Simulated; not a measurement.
Exchange energies: the exact (Fock) value of the Kohn-Sham orbitals and density-functional approximations, in hartree. Species: Fe3+ [Ar] 3d5; N3+ [He] 2s2; Kr21+ [Ne] 3s2 3p3; N4+ [He] 2s1. All-electron calculation, non-relativistic Kohn-Sham, PBE, spin-polarised, spherical densities, point nucleus. Program: a radial shooting solver on a logarithmic mesh with Libxc functionals. Every spin shell is full or empty, so the densities are truly spherical. Functionals are evaluated on that one density, not self-consistently.

functional      Fe3+       N3+     Kr21+       N4+
exact       -53.6410  -5.12570  -66.9073  -4.66478
LDA          -50.141   -4.4721   -62.119   -4.0450
PBEsol       -52.081   -4.8573   -64.797   -4.4039
RPBE         -53.602   -5.1568   -66.890   -4.6787
PW91         -53.628   -5.0944   -66.857   -4.6188
OPTX         -53.935   -5.1257   -67.170   -4.6572
WC           -52.996   -4.9724   -65.994   -4.5101
SOGGA        -52.065   -4.8501   -64.770   -4.3957
EV93         -53.904   -5.3607   -67.451   -4.8672
r2SCAN       -53.650   -5.1043   -66.856   -4.6565
MS2          -53.534   -5.1549   -66.845   -4.6841
MVS          -53.620   -5.0955   -66.714   -4.6521

Run times: 4 timed runs behind this took 0.13 to 0.23 s of wall time each, on one thread (processor not recorded).
